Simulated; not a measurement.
Reactions of `[SiH3][N]([SiH3])[InH2]`.

Calculated with an electronic-structure code (gas phase, PBE0-D4/def2-TZVP geometries, no zero-point term in ΔE). CCSD(T)/CBS is the MP2 limit (def2-TZVPP, def2-QZVPP) plus CCSD(T) − MP2 in def2-TZVPP, frozen cores. This one scheme is used for every species, atoms too. No spin–orbit coupling; open shells (•) take unrestricted orbitals. Spin–orbit coupling would lower the free atoms: a little for Si; strongly for In. def2 core potentials past Kr. For In outer-core shells are correlated without core-valence functions, so the limit isn't a true one: a few kJ/mol of doubt a bond, and 10 to 20 or more in all where bonds break to atoms. Each species was taken in one conformer, which may not be the lowest.

Order these by ΔE at CCSD(T)/CBS, lowest first. (Estimate.)
A. `[SiH3][N]([SiH3])[InH2]` + CH₃NH₂ → `C[NH][InH2]` + `[SiH3]N[SiH3]`
B. `[SiH3][N]([SiH3])[InH2]` + HCl → `[Cl][InH2]` + `[SiH3]N[SiH3]`
C. `[SiH3][N]([SiH3])[InH2]` + H–F → `[F][InH2]` + `[SiH3]N[SiH3]`
D. `[SiH3][N]([SiH3])[InH2]` → `[InH2]`• + `[SiH3][N][SiH3]`•
E. `[SiH3][N]([SiH3])[InH2]` → 8 H• + In• + N• + 2 Si•
F. `[SiH3][N]([SiH3])[InH2]` + `C#N` → `N#[C][InH2]` + `[SiH3]N[SiH3]`
G. `[SiH3][N]([SiH3])[InH2]` + `CCO` → `CC[O][InH2]` + `[SiH3]N[SiH3]`

B (-19.5 kcal/mol), C (-6.0 kcal/mol), F (+0.1 kcal/mol), G (+2.8 kcal/mol), A (+6.1 kcal/mol), D (+94.3 kcal/mol), E (+818.1 kcal/mol).

Largest T1 diagnostic: 0.018, for `[InH2]`•.

Wall-clock times of runs on species here (2 to 12 atoms): PBE0-D4/def2-TZVPP single point (14 runs), 0.15 to 4.8 s each; PBE0-D4/def2-TZVP vibrational analysis (14 runs), 1.2 s to 5.3 min each. They ran on 2 to 4 threads of Arm Neoverse V1 (where recorded). Some hosts were shared with other jobs. The program was a development build.
